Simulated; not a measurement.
# Molecular dynamics of C2H8AlNO

Input file:

```yaml
crystal:
  periodic: [false, false, false]
  atoms:
    - { symbol: Al, position_ang: [-0.8836, -0.6936, -1.2496] }
    - { symbol: O, position_ang: [0.2792, -1.2387, 0.5099] }
    - { symbol: C, position_ang: [1.4817, -1.7153, 1.0194] }
    - { symbol: "N", position_ang: [-0.7747, 0.8123, -0.4301] }
    - { symbol: C, position_ang: [-1.0138, 2.2337, -0.3527] }
    - { symbol: H, position_ang: [-0.0217, -0.0041, 0.3253] }
    - { symbol: H, position_ang: [-1.2433, -1.7048, -2.3426] }
    - { symbol: H, position_ang: [1.4467, -2.809, 1.0763] }
    - { symbol: H, position_ang: [1.6303, -1.3167, 2.0296] }
    - { symbol: H, position_ang: [2.3363, -1.4259, 0.3977] }
    - { symbol: H, position_ang: [-1.6144, 2.5872, -1.1943] }
    - { symbol: H, position_ang: [-0.0713, 2.7902, -0.3575] }
    - { symbol: H, position_ang: [-1.5513, 2.4846, 0.5685] }
magnetization:
  spin_polarized: true
basis:
  gaussian: { orbitals: STO-3G }
hamiltonian:
  xc: pbe
md:
  timestep: 0.5
  n_steps: 150
  ensemble: nve
  temperature: 1000.0
  initial_velocities: maxwell_boltzmann
  seed: 377105
```

Run as:

```bash
$ dft run input.yaml --threads 1 --pin off --max-ram 2048MiB --backend cpu --events-out ev --progress --plain --runs-dir out
```

It starts from a rough guess of a transition structure, not a stationary point.

Output, in part (one step line in 2, the closing report, with atoms numbered from 0):

```
md step     0: t =     0.00 fs  T =  1000.0 K  F+E_penalty+E_count = -12171.91538715 eV  E_kin = 1.421860 eV  conserved = -12170.49352716 eV  (27 SCF iters)
md step     2: t =     1.00 fs  T =   992.8 K  F+E_penalty+E_count = -12171.90482144 eV  E_kin = 1.411595 eV  conserved = -12170.49322639 eV  (29 SCF iters)
md step     4: t =     2.00 fs  T =   902.5 K  F+E_penalty+E_count = -12171.77418662 eV  E_kin = 1.283199 eV  conserved = -12170.49098792 eV  (29 SCF iters)
md step     6: t =     3.00 fs  T =   813.6 K  F+E_penalty+E_count = -12171.64640632 eV  E_kin = 1.156791 eV  conserved = -12170.48961523 eV  (30 SCF iters)
md step     8: t =     4.00 fs  T =   786.9 K  F+E_penalty+E_count = -12171.60817813 eV  E_kin = 1.118931 eV  conserved = -12170.48924682 eV  (31 SCF iters)
md step    10: t =     5.00 fs  T =   836.7 K  F+E_penalty+E_count = -12171.67979568 eV  E_kin = 1.189732 eV  conserved = -12170.49006331 eV  (31 SCF iters)
md step    12: t =     6.00 fs  T =   924.0 K  F+E_penalty+E_count = -12171.80586061 eV  E_kin = 1.313751 eV  conserved = -12170.49210938 eV  (30 SCF iters)
md step    14: t =     7.00 fs  T =   966.4 K  F+E_penalty+E_count = -12171.86745353 eV  E_kin = 1.374054 eV  conserved = -12170.49339969 eV  (30 SCF iters)
md step    16: t =     8.00 fs  T =   922.7 K  F+E_penalty+E_count = -12171.80329998 eV  E_kin = 1.311880 eV  conserved = -12170.49142041 eV  (29 SCF iters)
md step    18: t =     9.00 fs  T =   872.3 K  F+E_penalty+E_count = -12171.72945156 eV  E_kin = 1.240345 eV  conserved = -12170.48910700 eV  (29 SCF iters)
md step    20: t =    10.00 fs  T =   900.0 K  F+E_penalty+E_count = -12171.77060781 eV  E_kin = 1.279656 eV  conserved = -12170.49095147 eV  (30 SCF iters)
md step    22: t =    11.00 fs  T =   946.6 K  F+E_penalty+E_count = -12171.83906242 eV  E_kin = 1.345887 eV  conserved = -12170.49317559 eV  (30 SCF iters)
md step    24: t =    12.00 fs  T =   927.5 K  F+E_penalty+E_count = -12171.81157600 eV  E_kin = 1.318790 eV  conserved = -12170.49278635 eV  (31 SCF iters)
md step    26: t =    13.00 fs  T =   851.5 K  F+E_penalty+E_count = -12171.70201974 eV  E_kin = 1.210780 eV  conserved = -12170.49124009 eV  (30 SCF iters)
md step    28: t =    14.00 fs  T =   787.2 K  F+E_penalty+E_count = -12171.60830455 eV  E_kin = 1.119246 eV  conserved = -12170.48905840 eV  (29 SCF iters)
md step    30: t =    15.00 fs  T =   824.2 K  F+E_penalty+E_count = -12171.65984884 eV  E_kin = 1.171870 eV  conserved = -12170.48797887 eV  (30 SCF iters)
md step    32: t =    16.00 fs  T =  1001.1 K  F+E_penalty+E_count = -12171.91316949 eV  E_kin = 1.423359 eV  conserved = -12170.48981066 eV  (29 SCF iters)
md step    34: t =    17.00 fs  T =  1242.8 K  F+E_penalty+E_count = -12172.25999554 eV  E_kin = 1.767075 eV  conserved = -12170.49292096 eV  (29 SCF iters)
md step    36: t =    18.00 fs  T =  1429.0 K  F+E_penalty+E_count = -12172.52536371 eV  E_kin = 2.031768 eV  conserved = -12170.49359588 eV  (29 SCF iters)
md step    38: t =    19.00 fs  T =  1536.2 K  F+E_penalty+E_count = -12172.67546488 eV  E_kin = 2.184203 eV  conserved = -12170.49126206 eV  (29 SCF iters)
md step    40: t =    20.00 fs  T =  1645.6 K  F+E_penalty+E_count = -12172.83090004 eV  E_kin = 2.339871 eV  conserved = -12170.49102856 eV  (30 SCF iters)
md step    42: t =    21.00 fs  T =  1771.1 K  F+E_penalty+E_count = -12173.01093989 eV  E_kin = 2.518232 eV  conserved = -12170.49270814 eV  (30 SCF iters)
md step    44: t =    22.00 fs  T =  1858.5 K  F+E_penalty+E_count = -12173.13500178 eV  E_kin = 2.642590 eV  conserved = -12170.49241168 eV  (29 SCF iters)
md step    46: t =    23.00 fs  T =  1908.4 K  F+E_penalty+E_count = -12173.20561584 eV  E_kin = 2.713481 eV  conserved = -12170.49213448 eV  (30 SCF iters)
md step    48: t =    24.00 fs  T =  1932.4 K  F+E_penalty+E_count = -12173.23986776 eV  E_kin = 2.747586 eV  conserved = -12170.49228151 eV  (28 SCF iters)
md step    50: t =    25.00 fs  T =  1931.7 K  F+E_penalty+E_count = -12173.23877461 eV  E_kin = 2.746564 eV  conserved = -12170.49221025 eV  (28 SCF iters)
md step    52: t =    26.00 fs  T =  1927.0 K  F+E_penalty+E_count = -12173.23070953 eV  E_kin = 2.739993 eV  conserved = -12170.49071613 eV  (27 SCF iters)
md step    54: t =    27.00 fs  T =  1995.0 K  F+E_penalty+E_count = -12173.32613053 eV  E_kin = 2.836650 eV  conserved = -12170.48948024 eV  (27 SCF iters)
md step    56: t =    28.00 fs  T =  2155.8 K  F+E_penalty+E_count = -12173.56096142 eV  E_kin = 3.065306 eV  conserved = -12170.49565501 eV  (27 SCF iters)
md step    58: t =    29.00 fs  T =  2196.8 K  F+E_penalty+E_count = -12173.62173024 eV  E_kin = 3.123494 eV  conserved = -12170.49823613 eV  (27 SCF iters)
md step    60: t =    30.00 fs  T =  2019.4 K  F+E_penalty+E_count = -12173.36505770 eV  E_kin = 2.871250 eV  conserved = -12170.49380783 eV  (27 SCF iters)
md step    62: t =    31.00 fs  T =  1779.1 K  F+E_penalty+E_count = -12173.02045495 eV  E_kin = 2.529576 eV  conserved = -12170.49087906 eV  (27 SCF iters)
md step    64: t =    32.00 fs  T =  1607.4 K  F+E_penalty+E_count = -12172.77589995 eV  E_kin = 2.285499 eV  conserved = -12170.49040048 eV  (27 SCF iters)
md step    66: t =    33.00 fs  T =  1530.7 K  F+E_penalty+E_count = -12172.66793034 eV  E_kin = 2.176380 eV  conserved = -12170.49155083 eV  (27 SCF iters)
md step    68: t =    34.00 fs  T =  1494.7 K  F+E_penalty+E_count = -12172.61966503 eV  E_kin = 2.125308 eV  conserved = -12170.49435750 eV  (26 SCF iters)
md step    70: t =    35.00 fs  T =  1392.0 K  F+E_penalty+E_count = -12172.47460675 eV  E_kin = 1.979286 eV  conserved = -12170.49532056 eV  (26 SCF iters)
md step    72: t =    36.00 fs  T =  1219.7 K  F+E_penalty+E_count = -12172.22320838 eV  E_kin = 1.734221 eV  conserved = -12170.48898726 eV  (26 SCF iters)
md step    74: t =    37.00 fs  T =  1228.4 K  F+E_penalty+E_count = -12172.23225094 eV  E_kin = 1.746561 eV  conserved = -12170.48568994 eV  (27 SCF iters)
md step    76: t =    38.00 fs  T =  1517.3 K  F+E_penalty+E_count = -12172.65167777 eV  E_kin = 2.157411 eV  conserved = -12170.49426630 eV  (27 SCF iters)
md step    78: t =    39.00 fs  T =  1789.3 K  F+E_penalty+E_count = -12173.04054207 eV  E_kin = 2.544072 eV  conserved = -12170.49646963 eV  (27 SCF iters)
md step    80: t =    40.00 fs  T =  1917.3 K  F+E_penalty+E_count = -12173.21927862 eV  E_kin = 2.726111 eV  conserved = -12170.49316720 eV  (29 SCF iters)
md step    82: t =    41.00 fs  T =  2002.9 K  F+E_penalty+E_count = -12173.33968446 eV  E_kin = 2.847849 eV  conserved = -12170.49183573 eV  (29 SCF iters)
md step    84: t =    42.00 fs  T =  2108.8 K  F+E_penalty+E_count = -12173.49029555 eV  E_kin = 2.998424 eV  conserved = -12170.49187117 eV  (28 SCF iters)
md step    86: t =    43.00 fs  T =  2239.2 K  F+E_penalty+E_count = -12173.67623768 eV  E_kin = 3.183900 eV  conserved = -12170.49233770 eV  (28 SCF iters)
md step    88: t =    44.00 fs  T =  2356.9 K  F+E_penalty+E_count = -12173.84698203 eV  E_kin = 3.351112 eV  conserved = -12170.49586995 eV  (29 SCF iters)
md step    90: t =    45.00 fs  T =  2331.3 K  F+E_penalty+E_count = -12173.81195020 eV  E_kin = 3.314772 eV  conserved = -12170.49717775 eV  (28 SCF iters)
md step    92: t =    46.00 fs  T =  2144.0 K  F+E_penalty+E_count = -12173.53885113 eV  E_kin = 3.048496 eV  conserved = -12170.49035516 eV  (29 SCF iters)
md step    94: t =    47.00 fs  T =  2046.7 K  F+E_penalty+E_count = -12173.39787673 eV  E_kin = 2.910163 eV  conserved = -12170.48771382 eV  (29 SCF iters)
md step    96: t =    48.00 fs  T =  2133.2 K  F+E_penalty+E_count = -12173.52671305 eV  E_kin = 3.033110 eV  conserved = -12170.49360344 eV  (30 SCF iters)
md step    98: t =    49.00 fs  T =  2195.3 K  F+E_penalty+E_count = -12173.61649803 eV  E_kin = 3.121445 eV  conserved = -12170.49505284 eV  (30 SCF iters)
md step   100: t =    50.00 fs  T =  2139.4 K  F+E_penalty+E_count = -12173.53546159 eV  E_kin = 3.041870 eV  conserved = -12170.49359148 eV  (30 SCF iters)
md step   102: t =    51.00 fs  T =  2008.5 K  F+E_penalty+E_count = -12173.34806911 eV  E_kin = 2.855743 eV  conserved = -12170.49232588 eV  (30 SCF iters)
md step   104: t =    52.00 fs  T =  1866.1 K  F+E_penalty+E_count = -12173.14390386 eV  E_kin = 2.653296 eV  conserved = -12170.49060824 eV  (29 SCF iters)
md step   106: t =    53.00 fs  T =  1788.7 K  F+E_penalty+E_count = -12173.03329269 eV  E_kin = 2.543320 eV  conserved = -12170.48997309 eV  (30 SCF iters)
md step   108: t =    54.00 fs  T =  1789.6 K  F+E_penalty+E_count = -12173.03852986 eV  E_kin = 2.544534 eV  conserved = -12170.49399551 eV  (30 SCF iters)
md step   110: t =    55.00 fs  T =  1726.1 K  F+E_penalty+E_count = -12172.95029378 eV  E_kin = 2.454302 eV  conserved = -12170.49599202 eV  (30 SCF iters)
md step   112: t =    56.00 fs  T =  1548.1 K  F+E_penalty+E_count = -12172.69113993 eV  E_kin = 2.201215 eV  conserved = -12170.48992467 eV  (30 SCF iters)
md step   114: t =    57.00 fs  T =  1454.9 K  F+E_penalty+E_count = -12172.55789447 eV  E_kin = 2.068623 eV  conserved = -12170.48927101 eV  (30 SCF iters)
md step   116: t =    58.00 fs  T =  1483.1 K  F+E_penalty+E_count = -12172.60108627 eV  E_kin = 2.108711 eV  conserved = -12170.49237512 eV  (30 SCF iters)
md step   118: t =    59.00 fs  T =  1521.7 K  F+E_penalty+E_count = -12172.65519225 eV  E_kin = 2.163698 eV  conserved = -12170.49149378 eV  (30 SCF iters)
md step   120: t =    60.00 fs  T =  1576.5 K  F+E_penalty+E_count = -12172.73254120 eV  E_kin = 2.241592 eV  conserved = -12170.49094882 eV  (30 SCF iters)
md step   122: t =    61.00 fs  T =  1660.9 K  F+E_penalty+E_count = -12172.85400395 eV  E_kin = 2.361560 eV  conserved = -12170.49244430 eV  (30 SCF iters)
md step   124: t =    62.00 fs  T =  1723.0 K  F+E_penalty+E_count = -12172.94321460 eV  E_kin = 2.449896 eV  conserved = -12170.49331858 eV  (29 SCF iters)
md step   126: t =    63.00 fs  T =  1735.3 K  F+E_penalty+E_count = -12172.95974496 eV  E_kin = 2.467285 eV  conserved = -12170.49245988 eV  (28 SCF iters)
md step   128: t =    64.00 fs  T =  1726.0 K  F+E_penalty+E_count = -12172.94698775 eV  E_kin = 2.454080 eV  conserved = -12170.49290739 eV  (29 SCF iters)
md step   130: t =    65.00 fs  T =  1703.2 K  F+E_penalty+E_count = -12172.91300522 eV  E_kin = 2.421649 eV  conserved = -12170.49135639 eV  (29 SCF iters)
md step   132: t =    66.00 fs  T =  1724.6 K  F+E_penalty+E_count = -12172.94279538 eV  E_kin = 2.452143 eV  conserved = -12170.49065201 eV  (29 SCF iters)
md step   134: t =    67.00 fs  T =  1805.2 K  F+E_penalty+E_count = -12173.05942791 eV  E_kin = 2.566697 eV  conserved = -12170.49273093 eV  (28 SCF iters)
md step   136: t =    68.00 fs  T =  1875.4 K  F+E_penalty+E_count = -12173.15788547 eV  E_kin = 2.666521 eV  conserved = -12170.49136495 eV  (29 SCF iters)
md step   138: t =    69.00 fs  T =  1968.2 K  F+E_penalty+E_count = -12173.28808923 eV  E_kin = 2.798513 eV  conserved = -12170.48957628 eV  (29 SCF iters)
md step   140: t =    70.00 fs  T =  2144.8 K  F+E_penalty+E_count = -12173.53983705 eV  E_kin = 3.049597 eV  conserved = -12170.49023985 eV  (28 SCF iters)
md step   142: t =    71.00 fs  T =  2376.4 K  F+E_penalty+E_count = -12173.87181410 eV  E_kin = 3.378930 eV  conserved = -12170.49288426 eV  (28 SCF iters)
md step   144: t =    72.00 fs  T =  2558.0 K  F+E_penalty+E_count = -12174.13208765 eV  E_kin = 3.637125 eV  conserved = -12170.49496284 eV  (29 SCF iters)
md step   146: t =    73.00 fs  T =  2612.5 K  F+E_penalty+E_count = -12174.20880833 eV  E_kin = 3.714552 eV  conserved = -12170.49425626 eV  (29 SCF iters)
md step   148: t =    74.00 fs  T =  2570.3 K  F+E_penalty+E_count = -12174.14690542 eV  E_kin = 3.654542 eV  conserved = -12170.49236303 eV  (29 SCF iters)
md step   150: t =    75.00 fs  T =  2511.8 K  F+E_penalty+E_count = -12174.06343922 eV  E_kin = 3.571464 eV  conserved = -12170.49197485 eV  (27 SCF iters)
Total energy: -12174.06346722 eV, -447.3885805436 hartree
Atom 0 at    -0.334884    -0.496823    -0.651414 Å, force     0.414600     2.129440    -1.521213 eV/Å
Atom 1 at     0.059805    -1.513072     0.659408 Å, force     1.097871    -1.206326     0.717450 eV/Å
Atom 2 at     1.251185    -2.407020     0.409447 Å, force    -1.296019     1.415823    -0.985703 eV/Å
Atom 3 at    -0.704417     1.267068    -0.379205 Å, force    -0.551313    -1.166871    -2.123987 eV/Å
Atom 4 at    -1.631819     2.308972    -0.998594 Å, force     0.551955    -0.660533    -0.122452 eV/Å
Atom 5 at    -0.731275     1.410976     0.610396 Å, force    -0.395105     0.864882     3.073181 eV/Å
Atom 6 at     0.319070    -0.595715    -1.987141 Å, force    -0.079467    -0.639741    -0.527068 eV/Å
Atom 7 at     1.062186    -3.408183     0.021741 Å, force    -1.002013    -0.653050    -1.508492 eV/Å
Atom 8 at     1.622043    -2.734137     1.344706 Å, force     1.134597     0.284474     2.665711 eV/Å
Atom 9 at     2.102075    -1.972146    -0.172877 Å, force    -0.226417     0.080506     0.041540 eV/Å
Atom 10 at    -1.706961     3.197122    -0.382820 Å, force    -0.347334     0.427876     1.681770 eV/Å
Atom 11 at    -2.704618     1.991477    -1.220005 Å, force     1.023522     0.096372    -0.267850 eV/Å
Atom 12 at    -1.122469     2.825753    -1.838826 Å, force    -0.324876    -0.972852    -1.122885 eV/Å
Dipole moment:    -0.212854    -0.107104     0.082577 e Å
```

All steps were run. The conserved energy stayed within 0.62 meV per atom of its start (net change 0.12 meV per atom), so the integration is sound. The system heated up, since it started high on the potential surface and ran downhill. A run of 0.075 ps of so small a system gives no equilibrium averages. The orbitals stay closed-shell, which can raise the energy where a bond breaks towards radicals; this wasn't checked here. Limits of this set-up: minimal basis.

The step under study would form O2–H6 and break Al1–O2, N4–H6. These pairs go: O2–H6 1.28 → 3.03 Å, Al1–O2 2.18 → 1.70 Å, N4–H6 1.34 → 1.00 Å. In the last frame they stand as before the step (other bonds may differ from the relaxed reactants and products). It ends as one piece, C2H8AlNO. Pairs count as bonded within 1.25 times the sum of covalent radii (0.12 Å more for H–H).

Last frame:

```xyz
13
Properties=species:S:1:pos:R:3
Al -0.335 -0.497 -0.651
O 0.060 -1.513 0.659
C 1.251 -2.407 0.409
N -0.704 1.267 -0.379
C -1.632 2.309 -0.999
H -0.731 1.411 0.610
H 0.319 -0.596 -1.987
H 1.062 -3.408 0.022
H 1.622 -2.734 1.345
H 2.102 -1.972 -0.173
H -1.707 3.197 -0.383
H -2.705 1.992 -1.220
H -1.123 2.826 -1.839
```

The run took 7.1 min on 1 thread of Arm Neoverse V2 (shared host), peak memory 0.12 GiB.
